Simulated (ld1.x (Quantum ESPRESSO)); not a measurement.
# Cutoff test, Fr, TM

| Item | Value |
| --- | --- |
| Element | francium |
| Generator | ld1.x (Quantum ESPRESSO) 7.5 |
| Type | norm-conserving Troullier–Martins (Kleinman–Bylander form) |
| Functional | LDA (PZ) |
| Relativity | fully relativistic |
| Frozen core | [Xe] 4f14 5d10 |
| Valence charge | 9 |
| Reference configuration | 6s2 6p6 6d1 7s0 7p0 |
| Partial waves | 6p (bound): rc 2.65 bohr; 6d (bound): rc 4.20 bohr; 5f channel at 0.15 Ry: rc 4.50 bohr; 6s (bound): rc 2.50 bohr |
| Local potential | the s channel |
| Core correction | a·sin(br)/r model core inside 1.90 bohr |

Open shells are filled in proportion to 2j + 1 (rel_dist='average').

The pseudo-atom Hamiltonian at the reference potential is diagonalised in spherical Bessel functions j_l(qr) that vanish at 20 bohr, with q² up to the cutoff. All-electron valence levels (Ry): 6p1/2 -1.1937, 7p1/2 -0.0837, 6p3/2 -0.8538, 7p3/2 -0.0682, 6d3/2 -0.0522, 6d5/2 -0.0459, 6s -2.1303, 7s -0.1933.

Task: How do the lowest levels (Ry) of each channel move with the cutoff, and are there ghosts?

Result:

```json
{"cutoff (Ry)": "8", "p1/2 #1": "-1.1827", "p1/2 #2": "-0.0822", "p3/2 #1": "-0.8355", "p3/2 #2": "-0.0668", "d3/2 #1": "-0.0485", "d5/2 #1": "-0.0424", "f5/2 #1": "0.0496", "f5/2 #2": "0.1639", "f7/2 #1": "0.0496", "f7/2 #2": "0.1640", "s #1": "-2.0900", "s #2": "-0.2025", "s #3": "-0.0244", "Σ f·Δε (mRy)": "153.2"}
{"cutoff (Ry)": "10", "p1/2 #1": "-1.1834", "p1/2 #2": "-0.0823", "p3/2 #1": "-0.8409", "p3/2 #2": "-0.0669", "d3/2 #1": "-0.0485", "d5/2 #1": "-0.0424", "f5/2 #1": "0.0496", "f5/2 #2": "0.1637", "f7/2 #1": "0.0496", "f7/2 #2": "0.1638", "s #1": "-2.1136", "s #2": "-0.2049", "s #3": "-0.0250", "Σ f·Δε (mRy)": "83.0"}
{"cutoff (Ry)": "12", "p1/2 #1": "-1.1865", "p1/2 #2": "-0.0824", "p3/2 #1": "-0.8460", "p3/2 #2": "-0.0672", "d3/2 #1": "-0.0485", "d5/2 #1": "-0.0424", "f5/2 #1": "0.0496", "f5/2 #2": "0.1636", "f7/2 #1": "0.0496", "f7/2 #2": "0.1637", "s #1": "-2.1224", "s #2": "-0.2067", "s #3": "-0.0255", "Σ f·Δε (mRy)": "39.0"}
{"cutoff (Ry)": "15", "p1/2 #1": "-1.1902", "p1/2 #2": "-0.0828", "p3/2 #1": "-0.8490", "p3/2 #2": "-0.0673", "d3/2 #1": "-0.0485", "d5/2 #1": "-0.0424", "f5/2 #1": "0.0496", "f5/2 #2": "0.1636", "f7/2 #1": "0.0496", "f7/2 #2": "0.1637", "s #1": "-2.1236", "s #2": "-0.2076", "s #3": "-0.0257", "Σ f·Δε (mRy)": "16.9"}
{"cutoff (Ry)": "18", "p1/2 #1": "-1.1910", "p1/2 #2": "-0.0830", "p3/2 #1": "-0.8492", "p3/2 #2": "-0.0674", "d3/2 #1": "-0.0485", "d5/2 #1": "-0.0424", "f5/2 #1": "0.0496", "f5/2 #2": "0.1636", "f7/2 #1": "0.0496", "f7/2 #2": "0.1637", "s #1": "-2.1244", "s #2": "-0.2077", "s #3": "-0.0258", "Σ f·Δε (mRy)": "12.8"}
{"cutoff (Ry)": "21", "p1/2 #1": "-1.1911", "p1/2 #2": "-0.0830", "p3/2 #1": "-0.8493", "p3/2 #2": "-0.0674", "d3/2 #1": "-0.0485", "d5/2 #1": "-0.0424", "f5/2 #1": "0.0496", "f5/2 #2": "0.1636", "f7/2 #1": "0.0496", "f7/2 #2": "0.1637", "s #1": "-2.1263", "s #2": "-0.2078", "s #3": "-0.0258", "Σ f·Δε (mRy)": "8.7"}
{"cutoff (Ry)": "25", "p1/2 #1": "-1.1912", "p1/2 #2": "-0.0830", "p3/2 #1": "-0.8495", "p3/2 #2": "-0.0674", "d3/2 #1": "-0.0485", "d5/2 #1": "-0.0424", "f5/2 #1": "0.0496", "f5/2 #2": "0.1636", "f7/2 #1": "0.0496", "f7/2 #2": "0.1637", "s #1": "-2.1280", "s #2": "-0.2079", "s #3": "-0.0258", "Σ f·Δε (mRy)": "4.1"}
{"cutoff (Ry)": "30", "p1/2 #1": "-1.1913", "p1/2 #2": "-0.0830", "p3/2 #1": "-0.8497", "p3/2 #2": "-0.0674", "d3/2 #1": "-0.0485", "d5/2 #1": "-0.0424", "f5/2 #1": "0.0496", "f5/2 #2": "0.1636", "f7/2 #1": "0.0496", "f7/2 #2": "0.1637", "s #1": "-2.1291", "s #2": "-0.2080", "s #3": "-0.0258", "Σ f·Δε (mRy)": "0.9"}
{"cutoff (Ry)": "35", "p1/2 #1": "-1.1913", "p1/2 #2": "-0.0830", "p3/2 #1": "-0.8498", "p3/2 #2": "-0.0674", "d3/2 #1": "-0.0485", "d5/2 #1": "-0.0424", "f5/2 #1": "0.0496", "f5/2 #2": "0.1636", "f7/2 #1": "0.0496", "f7/2 #2": "0.1637", "s #1": "-2.1292", "s #2": "-0.2081", "s #3": "-0.0259", "Σ f·Δε (mRy)": "0.5"}
{"cutoff (Ry)": "40", "p1/2 #1": "-1.1913", "p1/2 #2": "-0.0830", "p3/2 #1": "-0.8498", "p3/2 #2": "-0.0674", "d3/2 #1": "-0.0485", "d5/2 #1": "-0.0424", "f5/2 #1": "0.0496", "f5/2 #2": "0.1636", "f7/2 #1": "0.0496", "f7/2 #2": "0.1637", "s #1": "-2.1293", "s #2": "-0.2081", "s #3": "-0.0259", "Σ f·Δε (mRy)": "0.4"}
{"cutoff (Ry)": "400", "p1/2 #1": "-1.1913", "p1/2 #2": "-0.0830", "p3/2 #1": "-0.8498", "p3/2 #2": "-0.0674", "d3/2 #1": "-0.0485", "d5/2 #1": "-0.0424", "f5/2 #1": "0.0496", "f5/2 #2": "0.1636", "f7/2 #1": "0.0496", "f7/2 #2": "0.1637", "s #1": "-2.1294", "s #2": "-0.2081", "s #3": "-0.0259", "Σ f·Δε (mRy)": "0.0"}
```

Result: no extra level below or beside the all-electron valence levels (p1/2, p3/2, d3/2, d5/2, f5/2, f7/2, s tested); 10 mRy is reached at 21 Ry and 1 mRy at 30 Ry.

5 of 7 tests not solved or not reliable.

The run behind this took 3.1 s of wall time on one thread (processor not recorded).
